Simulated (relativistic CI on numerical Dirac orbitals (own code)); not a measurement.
## One change at a time: Ts¹¹¹⁺

Base calculation: Dirac-Coulomb-Breit CI, separate exchange-only KLI orbitals for each configuration, model QED (radiative potential, 1s self-energy scaled to tabulated hydrogen-like ionisation energies up to Z = 110 and extrapolated), unscaled Slater integrals.

Configuration list (outside the closed core 1s2): 2s²2p², 2s2p³, 2p⁴, 2s²2p3s, 2s²2p3p, 2s²2p3d, 2p³3s, 2s2p²3s, 2p³3p, 2s²2p4s, 2s²3s², 2p³3d, 2s²2p4p, 2s2p²3p, 2s²2p4d, 2s²2p4f. Levels of other configurations are missing.

Variants: (1) QED terms removed. Shifts of the energy above 2s²2p² ³P0, in eV, for the lowest level and the first level of each name with at least 55 % of one term (blank where a level changes its place among those of its configuration and J or its character, or is not in the variant):

```
       Level     Base    Δ(1)
  2s²2p² ³P0      0.0     0.0
  2s²2p² ³P1  14497.5   +17.9
  2s²2p² ¹D2  14503.0   +17.9
  2s²2p² ³P2  29182.0   +37.8
  2s²2p² ¹S0  29312.7   +37.9
  2s2p³ ³D°3  29510.9  +110.3
  2s2p³ ³P°0  29696.4  +110.5
  2s2p³ ¹D°2  29725.4  +110.5
     2p⁴ ³P2  30247.5  +183.3
     2p⁴ ¹S0  30379.6  +183.4
2s²2p3s ³P°0  35029.0   +14.5
2s²2p3s ³P°1  35029.1   +14.1
 2s²2p3p ³D1  35143.2   +36.9
 2s²2p3p ³P0  35289.5   +38.6
```

At this charge energies of transitions that change n are usually good to better than 1 %, and those within a shell (Δn = 0) to a few per cent.

Ionisation energy from the two ground configurations alone: base 59774.4 eV; QED terms removed 59824.4 eV.

LS names give the leading component of a level, which can be under half, so a name can repeat, a term be missing and a line seem to break the LS rules.

Of two timed runs behind this, the shorter needed 0.32 s of wall time and the longer 0.83 s, on one thread (processor not recorded).
